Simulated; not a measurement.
Ideal-gas functions of `OBB(O)F` at 600 K and 1 bar, from a frequency run at PBE0-D4/def2-TZVP.

Molar mass 75.64 g/mol, point group Cs (symmetry number 1), electronic degeneracy 1, moments of inertia 51.677, 152.297, 203.974 u Å². Harmonic wavenumbers (cm⁻¹, unscaled): 71, 147, 377, 405, 504, 639, 693, 715, 913, 980, 1015, 1182, 1277, 1410, 1419, 2573, 3860, 3873.

Use S(trans) = R[1.5 ln M + 2.5 ln T − 1.1517]; rotational temperatures θ = 24.2544 K / I; S(rot) = R[ln(√π/σ · √(T³/θAθBθC)) + 1.5]; for each mode x = 1.438777 ν̃/T, S = R[x/(eˣ − 1) − ln(1 − e⁻ˣ)] and H = RT x/(eˣ − 1); 1 cm⁻¹ = 0.0119627 kJ/mol; R = 8.31446 J/(mol·K).

Q: By hand: the entropy, in J/(mol·K).

A: Translation 177.3. Rotation: θ = 0.4693, 0.1593, 0.1189 K, giving 116.6. Vibration, mode by mode: 23.04, 17.03, 9.43, 8.88, 7.23, 5.53, 4.99, 4.78, 3.28, 2.89, 2.71, 1.97, 1.65, 1.28, 1.26, 0.12, 0.01, 0.01, in all 96.1. Electronic 0.0. Sum 390.0 J/(mol·K).

Q: By hand: H − E and G − E in kJ/mol, counted from the electronic energy.

A: Zero-point energy ½ × 22053 × 0.0119627 = 131.9; thermal vibration 29.9; translation, rotation and pV give 4 RT = 20.0. H − E = 181.8 kJ/mol, and G − E = 181.8 − 600 × 390.0/1000 = -52.2 kJ/mol.

Vibration gives 25 % of the entropy, 40.1 J/(mol·K) of it from the modes under 150 cm⁻¹: soft modes count most, and the harmonic formula is weakest for them. The sum counts one conformer and one mirror image; others add a mixing term.

Wall-clock times of runs on this molecule (8 atoms): PBE0-D4/def2-TZVP relaxation, 19 s; PBE0-D4/def2-TZVP vibrational analysis, 72 s. They ran on 2 threads of Intel Xeon Platinum 8581C. The hosts were shared, so the times are rough. The program was a development build.
